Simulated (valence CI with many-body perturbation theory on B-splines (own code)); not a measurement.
## Ac LXXVII: electric-dipole lines

Method: configuration interaction combined with many-body perturbation theory (CI+MBPT): three valence electrons over a frozen Dirac-Fock core [Ne], radial functions for each j: 11 s, 11 p, 9 d, 7 f, 5 g, 2 h, 1 i, with the one-electron correlation potential Σ1 (screened to all orders), the two-electron term Σ2, the three-electron term Σ3, Breit, model QED; selected single and double excitations, second order for the rest (own B-spline code, finite nucleus).

No measured spectrum was set against this ion. As an estimate, large intervals hold to a few tenths of a per cent, small ones and those within an open d or f shell to about a per cent.

Lines 1 to 50 of 258 in falling wavelength, among levels below 210.05 Ry, chosen from the strongest by gf and those to the six lowest levels. Wavelengths and rates use the calculated energies. Electric multipoles are in the length gauge, E1 and E2 with the static RPA response of the core. Weak lines are less certain than strong ones. Lines between different terms over intervals too small for the method are left out, as are lines whose strength nearly cancels. The highest levels of a list are the least certain.

Levels are named by their leading jj configuration (3d3/2^4 stands for four electrons in 3d with j = 3/2), which in mixed levels can hold well under half, so a name can repeat and another be missing. Letters in brackets count levels of one name in rising energy.

| λ vac (Å) | Upper | Lower | A (s⁻¹) | log gf | Branch % |
| --- | --- | --- | --- | --- | --- |
| 65.71 | (3s 3p1/2 3p3/2) J=3/2 [a] | (3s^2 3p3/2) J=3/2 | 3.25e+09 | -2.07 | 3.7 |
| 63.50 | (3p1/2 3p3/2 3d5/2) J=7/2 [b] | (3s 3p3/2 3d5/2) J=5/2 [b] | 1.41e+10 | -1.17 | 0.3 |
| 62.51 | (3p1/2 3p3/2 3d5/2) J=9/2 | (3s 3p3/2 3d5/2) J=7/2 [b] | 1.54e+10 | -1.04 | 0.4 |
| 58.35 | (3s 3p1/2 3p3/2) J=5/2 | (3s^2 3p3/2) J=3/2 | 2.52e+10 | -1.11 | 99.3 |
| 58.18 | (3s 3p1/2 3d5/2) J=7/2 | (3s^2 3d5/2) J=5/2 | 3.89e+10 | -0.80 | 6.7 |
| 57.41 | (3s 3p1/2 3d3/2) J=3/2 [a] | (3s 3p1/2 3p3/2) J=3/2 [b] | 1.10e+06 | -5.66 | 0.0 |
| 55.23 | (3p1/2 3p3/2 3d5/2) J=9/2 | (3s 3p3/2 3d5/2) J=7/2 [a] | 1.76e+10 | -1.09 | 0.4 |
| 54.93 | (3s 3p1/2 3d5/2) J=5/2 [b] | (3s^2 3d5/2) J=5/2 | 3.04e+10 | -1.08 | 4.7 |
| 54.71 | (3p1/2 3d3/2^2) J=3/2 | (3s 3d3/2^2) J=5/2 | 3.87e+10 | -1.16 | 0.2 |
| 54.69 | (3s 3d3/2 3d5/2) J=7/2 [a] | (3s 3p3/2 3d5/2) J=5/2 [b] | 1.77e+10 | -1.20 | 0.1 |
| 54.57 | (3p1/2 3p3/2 3d3/2) J=7/2 | (3s 3p3/2 3d3/2) J=5/2 [a] | 1.94e+10 | -1.16 | 0.2 |
| 54.20 | (3p1/2 3p3/2 3d3/2) J=7/2 | (3s 3p3/2 3d3/2) J=7/2 | 2.94e+10 | -0.98 | 0.3 |
| 54.12 | (3s 3p1/2^2) J=1/2 | (3s^2 3p1/2) J=1/2 | 6.66e+10 | -1.23 | 100.0 |
| 54.02 | (3p1/2 3p3/2 3d5/2) J=5/2 [a] | (3s 3p3/2 3d5/2) J=3/2 [a] | 4.14e+10 | -0.96 | 0.7 |
| 53.87 | (3s 3p1/2 3d5/2) J=3/2 | (3s^2 3d5/2) J=5/2 | 4.27e+10 | -1.13 | 2.9 |
| 52.73 | (3s 3p1/2 3p3/2) J=3/2 [b] | (3s^2 3p3/2) J=3/2 | 4.31e+10 | -1.14 | 1.5 |
| 52.66 | (3p1/2 3p3/2 3d5/2) J=3/2 [b] | (3s 3p3/2 3d5/2) J=1/2 | 4.63e+10 | -1.11 | 0.5 |
| 52.63 | (3p1/2^2 3p3/2) J=3/2 | (3s 3p1/2 3p3/2) J=3/2 [b] | 5.84e+10 | -1.01 | 2.8 |
| 52.39 | (3p1/2^2 3d5/2) J=5/2 | (3s 3p1/2 3d5/2) J=3/2 | 5.63e+10 | -0.86 | 7.6 |
| 51.96 | (3s 3p1/2 3d3/2) J=3/2 [a] | (3s 3p1/2 3p3/2) J=5/2 | 1.42e+10 | -1.64 | 4.9 |
| 51.48 | (3p1/2 3p3/2 3d5/2) J=3/2 [a] | (3s 3p3/2 3d5/2) J=5/2 [a] | 6.62e+10 | -0.98 | 0.9 |
| 51.43 | (3p1/2^2 3d5/2) J=5/2 | (3s 3p1/2 3d5/2) J=5/2 [b] | 5.69e+10 | -0.87 | 7.7 |
| 50.98 | (3s 3p1/2 3d3/2) J=5/2 | (3s 3p1/2 3p3/2) J=3/2 [b] | 1.66e+10 | -1.41 | 36.5 |
| 50.80 | (3p1/2 3p3/2^2) J=5/2 | (3s 3p3/2^2) J=5/2 | 4.12e+10 | -1.02 | 0.8 |
| 50.63 | (3p1/2 3p3/2 3d5/2) J=5/2 [a] | (3s 3p3/2 3d5/2) J=5/2 [a] | 4.10e+10 | -1.02 | 0.7 |
| 49.99 | (3p1/2 3p3/2 3d5/2) J=7/2 [b] | (3s 3p3/2 3d5/2) J=7/2 [a] | 3.65e+10 | -0.96 | 0.8 |
| 49.85 | (3p1/2 3p3/2 3d3/2) J=5/2 [a] | (3p1/2 3p3/2^2) J=5/2 | 4.77e+10 | -0.97 | 0.8 |
| 49.39 | (3s 3p1/2 3p3/2) J=1/2 | (3s^2 3p3/2) J=3/2 | 5.19e+10 | -1.42 | 0.3 |
| 49.11 | (3p1/2^2 3d3/2) J=3/2 | (3s 3p1/2 3d3/2) J=5/2 | 1.16e+11 | -0.78 | 49.3 |
| 49.05 | (3p1/2 3p3/2 3d5/2) J=5/2 [b] | (3s 3p3/2 3d5/2) J=7/2 [a] | 5.72e+10 | -0.91 | 0.6 |
| 48.87 | (3p1/2^2 3d5/2) J=5/2 | (3s 3p1/2 3d5/2) J=7/2 | 1.06e+11 | -0.64 | 14.3 |
| 48.77 | (3p1/2 3p3/2^2) J=3/2 | (3s 3p3/2^2) J=5/2 | 8.72e+10 | -0.91 | 0.6 |
| 48.73 | (3p1/2 3p3/2 3d5/2) J=7/2 [a] | (3s 3p3/2 3d5/2) J=9/2 | 8.16e+10 | -0.63 | 0.9 |
| 48.17 | (3p1/2 3p3/2 3d3/2) J=5/2 [b] | (3s 3p3/2 3d3/2) J=7/2 | 8.96e+10 | -0.73 | 0.6 |
| 48.01 | (3p1/2^2 3p3/2) J=3/2 | (3s 3p1/2 3p3/2) J=5/2 | 9.39e+10 | -0.89 | 4.6 |
| 47.67 | (3p1/2^2 3d3/2) J=3/2 | (3p1/2^2 3p3/2) J=3/2 | 7.84e+10 | -0.97 | 33.4 |
| 47.32 | (3p1/2 3p3/2 3d5/2) J=9/2 | (3s 3p3/2 3d5/2) J=9/2 | 5.75e+10 | -0.71 | 1.4 |
| 47.25 | (3s 3p1/2 3d3/2) J=3/2 [a] | (3s 3p1/2 3p3/2) J=3/2 [a] | 2.21e+10 | -1.53 | 7.7 |
| 46.63 | (3s 3p1/2 3d3/2) J=5/2 | (3s 3p1/2 3p3/2) J=5/2 | 1.54e+10 | -1.52 | 33.8 |
| 45.35 | (3p1/2 3d3/2^2) J=3/2 | (3p1/2 3p3/2 3d3/2) J=5/2 [b] | 5.68e+10 | -1.15 | 0.3 |
| 44.54 | (3s 3p1/2 3d3/2) J=1/2 | (3s 3p1/2 3p3/2) J=3/2 [b] | 2.64e+09 | -2.80 | 0.0 |
| 43.96 | (3p1/2^2 3p3/2) J=3/2 | (3s 3p1/2 3p3/2) J=3/2 [a] | 1.02e+10 | -1.93 | 0.5 |
| 42.80 | (3s 3p1/2 3d3/2) J=5/2 | (3s 3p1/2 3p3/2) J=3/2 [a] | 3.05e+06 | -5.30 | 0.0 |
| 42.49 | (3s 3p1/2 3d3/2) J=3/2 [b] | (3s 3p1/2 3p3/2) J=3/2 [b] | 3.35e+09 | -2.44 | 0.0 |
| 41.30 | (3s^2 3d3/2) J=3/2 | (3s^2 3p3/2) J=3/2 | 1.58e+06 | -5.79 | 0.0 |
| 39.42 | (3s 3p1/2 3d3/2) J=3/2 [b] | (3s 3p1/2 3p3/2) J=5/2 | 1.28e+10 | -1.92 | 0.1 |
| 38.17 | (3s 3p1/2 3d3/2) J=1/2 | (3s 3p1/2 3p3/2) J=3/2 [a] | 8.71e+09 | -2.42 | 0.1 |
| 36.65 | (3s 3p1/2 3d3/2) J=3/2 [b] | (3s 3p1/2 3p3/2) J=3/2 [a] | 1.17e+09 | -3.03 | 0.0 |
| 28.94 | (3s 3p3/2 3d5/2) J=3/2 [a] | (3s 3p3/2^2) J=3/2 | 2.16e+11 | -0.97 | 8.9 |
| 28.47 | (3s 3p1/2 3d5/2) J=5/2 [a] | (3s 3p1/2 3p3/2) J=3/2 [b] | 2.21e+09 | -2.79 | 0.3 |

(1) How does gf follow from A for the line at 50.63 Å?

## Answers

(1) gf = 1.4992 × (2J+1)_upper × A / σ², with σ = 1975130 cm⁻¹ and 2J+1 = 6: gf = 0.0946.

Timing: the calculation behind this took 65 s of wall time on one thread of Intel Xeon 6975P-C (Granite Rapids). The host was shared, so the time is rough.
